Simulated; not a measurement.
The xenon ion Xe3+, configuration [Kr] 4d10 5s2 5p3. All-electron calculation, scalar-relativistic Kohn-Sham, HCTH/407, spin-polarised, spherical densities, finite nucleus; open shells are filled with parallel spins first (spin-orbit coupling, left out, can overturn this in heavy ions); Fermi nuclear charge, rms radius 4.7859 fm. Program: a radial shooting solver on a logarithmic mesh with Libxc functionals.

Local quantities along the radius. ELF = 1/(1 + alpha^2) is the electron localisation function; alpha = (tau - tau_W)/tau_unif compares the Pauli kinetic energy density with that of the uniform gas (summed over spins). tau is taken from the large components.

r (bohr),ELF,alpha
0.001641,0.999,0.02422
0.001881,0.999,0.02475
0.002172,0.999,0.02554
0.002508,0.999,0.02660
0.002874,0.999,0.02791
0.003319,0.999,0.02969
0.003833,0.999,0.03200
0.004391,0.999,0.03480
0.005071,0.999,0.03863
0.005857,0.998,0.04365
0.00671,0.998,0.04991
0.007749,0.997,0.05878
0.00895,0.995,0.07101
0.01025,0.992,0.08711
0.01184,0.988,0.1115
0.01368,0.979,0.1476
0.01567,0.962,0.1987
0.01809,0.927,0.2815
0.0209,0.856,0.4103
0.02394,0.740,0.5933
0.02765,0.573,0.8637
0.03193,0.418,1.180
0.03658,0.334,1.411
0.04225,0.326,1.439
0.04879,0.397,1.232
0.0559,0.520,0.9615
0.06456,0.651,0.7316
0.07456,0.733,0.6037
0.08542,0.750,0.5776
0.09865,0.696,0.6605
0.1139,0.559,0.8887
0.1305,0.403,1.218
0.1507,0.325,1.442
0.1741,0.386,1.262
0.1995,0.541,0.9204
0.2304,0.694,0.6633
0.266,0.761,0.5607
0.3048,0.734,0.6018
0.352,0.561,0.8847
0.4065,0.281,1.600
0.4657,0.193,2.047
0.5379,0.357,1.343
0.6212,0.648,0.7370
0.7117,0.762,0.5587
0.8219,0.749,0.5787
0.9492,0.634,0.7595
1.087,0.451,1.104
1.256,0.306,1.505
1.45,0.330,1.424
1.662,0.516,0.9676
1.919,0.726,0.6146
2.216,0.805,0.4925
2.539,0.780,0.5315
2.932,0.642,0.7461
3.387,0.372,1.299
3.88,0.128,2.615
4.481,0.024,6.438
5.175,0.003,19.31
5.929,0.000,68.46

On this mesh the ELF has minima near r = 0.042, 0.15, 0.47, 1.3 bohr, which separate the shells, and maxima near 0.085 (0.75), 0.27 (0.76), 0.71 (0.76), 2.2 (0.80).

Cost: the calculation behind this needed 5.5 s on one thread (processor not recorded).
